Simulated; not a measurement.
Gas-phase electronic energies from the program, PBE0-D4/def2-TZVP geometries. CBS: MP2 limit from def2 TZ/QZ plus the TZ coupled-cluster correction, frozen cores. DFT in def2-TZVPP. B3LYP here is the variant with VWN-RPA as its local correlation; programs differ in this. HSE06 is defined as in plane-wave codes. def2 core potentials past Kr. For Sb outer-core shells are correlated without core-valence functions, which leaves a few kJ/mol of doubt a bond.

Consider the formal exchange of groups at a B–C bond: `BC(=C)C` + `[SiH3][SbH2]` → `[BH2][SbH][SiH3]` + `C=CC`.

```json
{"level": "PBE-D4", "ΔE (kJ/mol)": "4.2", "difference from CCSD(T)/CBS": "3.4"}
{"level": "revPBE-D4", "ΔE (kJ/mol)": "5.8", "difference from CCSD(T)/CBS": "5.0"}
{"level": "BLYP-D4", "ΔE (kJ/mol)": "10.6", "difference from CCSD(T)/CBS": "9.8"}
{"level": "r2SCAN-D4", "ΔE (kJ/mol)": "5.0", "difference from CCSD(T)/CBS": "4.2"}
{"level": "B97M-V", "ΔE (kJ/mol)": "15.4", "difference from CCSD(T)/CBS": "14.6"}
{"level": "PBE0-D4", "ΔE (kJ/mol)": "3.8", "difference from CCSD(T)/CBS": "3.0"}
{"level": "r2SCANh-D4", "ΔE (kJ/mol)": "4.7", "difference from CCSD(T)/CBS": "3.9"}
{"level": "HSE06-D4", "ΔE (kJ/mol)": "3.6", "difference from CCSD(T)/CBS": "2.8"}
{"level": "BHLYP-D4", "ΔE (kJ/mol)": "8.8", "difference from CCSD(T)/CBS": "8.0"}
{"level": "CAM-B3LYP-D4", "ΔE (kJ/mol)": "11.8", "difference from CCSD(T)/CBS": "11.0"}
{"level": "ωB97X-V", "ΔE (kJ/mol)": "7.2", "difference from CCSD(T)/CBS": "6.4"}
{"level": "ωB97M-V", "ΔE (kJ/mol)": "8.1", "difference from CCSD(T)/CBS": "7.3"}
{"level": "B2PLYP", "ΔE (kJ/mol)": "6.9", "difference from CCSD(T)/CBS": "6.1"}
{"level": "PBE-QIDH", "ΔE (kJ/mol)": "2.0", "difference from CCSD(T)/CBS": "1.2"}
{"level": "PBE", "ΔE (kJ/mol)": "4.4", "difference from CCSD(T)/CBS": "3.6"}
{"level": "revPBE", "ΔE (kJ/mol)": "2.6", "difference from CCSD(T)/CBS": "1.8"}
{"level": "BLYP", "ΔE (kJ/mol)": "10.4", "difference from CCSD(T)/CBS": "9.6"}
{"level": "PBE0", "ΔE (kJ/mol)": "4.1", "difference from CCSD(T)/CBS": "3.3"}
{"level": "B3LYP", "ΔE (kJ/mol)": "10.1", "difference from CCSD(T)/CBS": "9.3"}
{"level": "r2SCANh", "ΔE (kJ/mol)": "4.8", "difference from CCSD(T)/CBS": "4.0"}
{"level": "r2SCAN0", "ΔE (kJ/mol)": "4.4", "difference from CCSD(T)/CBS": "3.6"}
{"level": "HSE06", "ΔE (kJ/mol)": "4.0", "difference from CCSD(T)/CBS": "3.2"}
{"level": "BHLYP", "ΔE (kJ/mol)": "10.8", "difference from CCSD(T)/CBS": "10.0"}
{"level": "CAM-B3LYP", "ΔE (kJ/mol)": "12.3", "difference from CCSD(T)/CBS": "11.5"}
{"level": "RPA@PBE/def2-TZVPP", "ΔE (kJ/mol)": "6.4", "difference from CCSD(T)/CBS": "5.6"}
{"level": "HF/def2-SVP", "ΔE (kJ/mol)": "12.5", "difference from CCSD(T)/CBS": "11.7"}
{"level": "MP2/def2-SVP", "ΔE (kJ/mol)": "9.3", "difference from CCSD(T)/CBS": "8.5"}
{"level": "CCSD/def2-SVP", "ΔE (kJ/mol)": "8.6", "difference from CCSD(T)/CBS": "7.8"}
{"level": "CCSD(T)/def2-SVP", "ΔE (kJ/mol)": "9.1", "difference from CCSD(T)/CBS": "8.3"}
{"level": "HF/def2-TZVPP", "ΔE (kJ/mol)": "10.7", "difference from CCSD(T)/CBS": "9.9"}
{"level": "MP2/def2-TZVPP", "ΔE (kJ/mol)": "0.2", "difference from CCSD(T)/CBS": "-0.6"}
{"level": "SCS-MP2/def2-TZVPP", "ΔE (kJ/mol)": "3.8", "difference from CCSD(T)/CBS": "3.0"}
{"level": "CCSD/def2-TZVPP", "ΔE (kJ/mol)": "3.6", "difference from CCSD(T)/CBS": "2.8"}
{"level": "CCSD(T)/def2-TZVPP", "ΔE (kJ/mol)": "3.2", "difference from CCSD(T)/CBS": "2.4"}
{"level": "HF/def2-QZVPP", "ΔE (kJ/mol)": "10.9", "difference from CCSD(T)/CBS": "10.1"}
{"level": "MP2/def2-QZVPP", "ΔE (kJ/mol)": "-1.0", "difference from CCSD(T)/CBS": "-1.8"}
{"level": "SCS-MP2/def2-QZVPP", "ΔE (kJ/mol)": "2.7", "difference from CCSD(T)/CBS": "1.9"}
{"level": "HF/CBS(def2)", "ΔE (kJ/mol)": "11.0", "difference from CCSD(T)/CBS": "10.2"}
{"level": "MP2/CBS(def2)", "ΔE (kJ/mol)": "-2.1", "difference from CCSD(T)/CBS": "-2.9"}
{"level": "CCSD/CBS(def2)", "ΔE (kJ/mol)": "1.3", "difference from CCSD(T)/CBS": "0.5"}
{"level": "CCSD(T)/CBS", "ΔE (kJ/mol)": "0.8", "difference from CCSD(T)/CBS": "0"}
```

(1) What do rigid-rotor, harmonic-oscillator terms from PBE0-D4/def2-TZVP frequencies (298.15 K, 1 bar) make of the CCSD(T)/CBS value? (Best estimate.)

Largest T1 diagnostic among the species: 0.015.

## Answers

(1) The program gave: ΔZPE = +7.2 kJ/mol, ΔH = +8.6 kJ/mol, ΔS = 8 J/(mol·K), ΔG = +6.2 kJ/mol. Modes under 50 cm⁻¹ make the entropy rough.

In def2-TZVPP, CCSD(T) changes the Hartree–Fock value by −7.6 kJ/mol (the triples alone add −0.5 kJ/mol) and MP2 changes it by −10.5 kJ/mol. At CCSD(T), def2-SVP lies +8.3 kJ/mol from the extrapolated value and def2-TZVPP +2.4 kJ/mol. Leaving LDA and LC-ωPBE aside and taking each functional with its dispersion term where it has one, the values spread over 13.3 kJ/mol, from PBE-QIDH to B97M-V. LDA lies +4.8 kJ/mol from PBE without D4.

CCSD(T)/CBS has its own doubt, a few kJ/mol and more with outer-core shells, so smaller differences from it don't rank the levels.

Wall-clock times of runs on species here (7 to 11 atoms): revPBE-D4/def2-TZVPP single point (4 runs), 0.8 to 2.4 s each on 2 threads; LC-wPBE/def2-TZVPP single point (3 runs), 2.5 to 3.4 s each on 2 threads; CAM-B3LYP-D4/def2-TZVPP single point (4 runs), 1.4 to 4.2 s each on 2 threads; CCSD(T)/def2-QZVPP single point, 6.5 s on one NVIDIA H100 GPU, with 2 threads; wB97M-V/def2-TZVPP single point (4 runs), 3.3 to 16 s each on 2 threads; PBE0-D4/def2-TZVP vibrational analysis (4 runs), 38 s to 2.6 min each on 2 threads. They ran on Arm Neoverse V1 or Arm Neoverse V2 (where recorded). Some hosts and some GPUs were shared, so the times are rough. The program was a development build.
